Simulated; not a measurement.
Reactions of Ga₂H₄, SMILES `[GaH2][GaH2]`.

Gas-phase electronic energies from the program, PBE0-D4/def2-TZVP geometries. CBS: MP2 limit from def2 TZ/QZ plus the TZ coupled-cluster correction, frozen cores. This one scheme is used for every species. Functionals use def2-TZVPP. B3LYP here is the variant with VWN-RPA as its local correlation; programs differ in this. No spin–orbit coupling; open shells (•) take unrestricted orbitals. Elements past krypton have def2 core potentials. For Ga, I, Sb, Se outer-core shells are correlated without core-valence functions, which leaves a few kJ/mol of doubt a bond. Scalar relativity is left out up to krypton. One conformer a species, not always the lowest. Close contacts that the SMILES don't draw, and that count in the energies: Ga···O 2.10 Å in `[CH3][Al]([OH])[Se][GaH2]`; Ga···I 3.02 Å in `FC(I)[CH2][GaH2]`.

| reaction | CCSD/CBS(def2) (eV) | B3LYP-D4 (eV) |
| --- | --- | --- |
| `[GaH2][GaH2]` + `BO` → `B[O][GaH2]` + `[GaH3]` | -0.19 | -0.22 |
| `[GaH2][GaH2]` + `[CH3][Al]([OH])[SeH]` → `[CH3][Al]([OH])[Se][GaH2]` + `[GaH3]` | -1.14 | -1.07 |
| `[GaH2][GaH2]` + ethanol → `CC[O][GaH2]` + `[GaH3]` | -0.20 | -0.24 |
| `[GaH2][GaH2]` + H₂S → `[SH][GaH2]` + `[GaH3]` | -0.63 | -0.64 |
| `[GaH2][GaH2]` + `CC(F)I` → `FC(I)[CH2][GaH2]` + `[GaH3]` | 0.49 | 0.50 |
| `[GaH2][GaH2]` → 2 `[GaH2]`• | 3.05 | 2.74 |
| `[GaH2][GaH2]` + CH₃SH → `C[S][GaH2]` + `[GaH3]` | -0.59 | -0.60 |
| `[GaH2][GaH2]` + `[OH][SbH2]` → `[GaH2][O][SbH2]` + `[GaH3]` | -0.38 | -0.40 |
| `[GaH2][GaH2]` + `NB1CS1` → `[GaH2][NH]B1CS1` + `[GaH3]` | -0.15 | -0.11 |
| `[GaH2][GaH2]` + acetylene → `C#[C][GaH2]` + `[GaH3]` | 0.00 | 0.02 |

Question: Give the CCSD(T)/CBS values in the same order. (Best estimate.)

Answer: Computed: -0.19, -1.17, -0.23, -0.65, 0.42, 3.11, -0.61, -0.40, -0.17, -0.01 eV.

Largest T1 diagnostic: 0.016, for `[GaH2][O][SbH2]`.

Wall times of runs on species here (3 to 11 atoms): PBE0-D4/def2-TZVPP single point (21 runs), 0.25 to 7.5 s each on 2 to 4 threads, plus one NVIDIA H100 GPU for one of the runs; PBE0-D4/def2-TZVP vibrational analysis (19 runs), 2.9 s to 3.2 min each on 2 to 4 threads, plus one NVIDIA H100 GPU for 3 of the runs. They ran on various AMD EPYC, Arm Neoverse and Intel Xeon processors (where recorded). Some hosts and some GPUs were shared, and the program was a development build.
